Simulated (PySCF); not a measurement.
# MgAt: frontier orbitals

PBEsol at R = 2.709 Å; Mg def2-SVP, At def2-SVP with ECP60; scalar-relativistic core potentials (PySCF 2.14). State: ²Σ⁺ (doublet), unpaired electrons σ ↑. Only the outer orbitals are listed, counted within each symmetry, core potentials removing the inner ones.

```json
{"spin": "α", "orbital": "7σ", "occ.": "1", "ε (eV)": "-18.34", "on Mg (%)": "3", "main shells (%)": "97 At s"}
{"spin": "α", "orbital": "8σ", "occ.": "1", "ε (eV)": "-7.47", "on Mg (%)": "35", "main shells (%)": "64 At p, 32 Mg s"}
{"spin": "α", "orbital": "4π", "occ.": "1", "ε (eV)": "-5.87", "on Mg (%)": "7", "main shells (%)": "93 At p"}
{"spin": "α", "orbital": "4π", "occ.": "1", "ε (eV)": "-5.87", "on Mg (%)": "7", "main shells (%)": "93 At p"}
{"spin": "α", "orbital": "9σ", "occ.": "1", "ε (eV)": "-4.80", "on Mg (%)": "80", "main shells (%)": "60 Mg s, 20 At p, 20 Mg p"}
{"spin": "α", "orbital": "5π", "occ.": "0", "ε (eV)": "-1.87", "on Mg (%)": "95", "main shells (%)": "94 Mg p"}
{"spin": "α", "orbital": "5π", "occ.": "0", "ε (eV)": "-1.87", "on Mg (%)": "95", "main shells (%)": "94 Mg p"}
{"spin": "α", "orbital": "10σ", "occ.": "0", "ε (eV)": "-0.44", "on Mg (%)": "100", "main shells (%)": "80 Mg p, 11 Mg s, 9 Mg d"}
{"spin": "β", "orbital": "7σ", "occ.": "1", "ε (eV)": "-18.26", "on Mg (%)": "3", "main shells (%)": "97 At s"}
{"spin": "β", "orbital": "8σ", "occ.": "1", "ε (eV)": "-7.23", "on Mg (%)": "30", "main shells (%)": "69 At p, 24 Mg s"}
{"spin": "β", "orbital": "4π", "occ.": "1", "ε (eV)": "-5.82", "on Mg (%)": "6", "main shells (%)": "94 At p"}
{"spin": "β", "orbital": "4π", "occ.": "1", "ε (eV)": "-5.82", "on Mg (%)": "6", "main shells (%)": "94 At p"}
{"spin": "β", "orbital": "9σ", "occ.": "0", "ε (eV)": "-3.61", "on Mg (%)": "84", "main shells (%)": "76 Mg s, 16 At p, 8 Mg p"}
{"spin": "β", "orbital": "5π", "occ.": "0", "ε (eV)": "-1.03", "on Mg (%)": "95", "main shells (%)": "95 Mg p"}
{"spin": "β", "orbital": "5π", "occ.": "0", "ε (eV)": "-1.03", "on Mg (%)": "95", "main shells (%)": "95 Mg p"}
```

Task: Which are the highest filled and the lowest empty level, where do they sit, and how wide is the gap?

Result: Highest filled α 9σ at -4.80 eV (in %: 60 Mg s, 20 At p, 20 Mg p); lowest empty β 9σ at -3.61 eV (in %: 76 Mg s, 16 At p, 8 Mg p); the gap at PBEsol is 1.19 eV.

```
bond order (Mayer)                               : 1.19
⟨S²⟩                                             : 0.751
charge on Mg (Mulliken, basis-dependent)         : 0.24
charge on Mg (Löwdin, basis-dependent)           : -0.09
dipole moment (positive dipole means Mg(−)At(+)) : -2.85 D
```

These are scalar-relativistic numbers at best; spin–orbit coupling would shift them, the dissociation energy most. The state is the lowest determinant that a PBE0 search found; another state may lie lower at other levels.
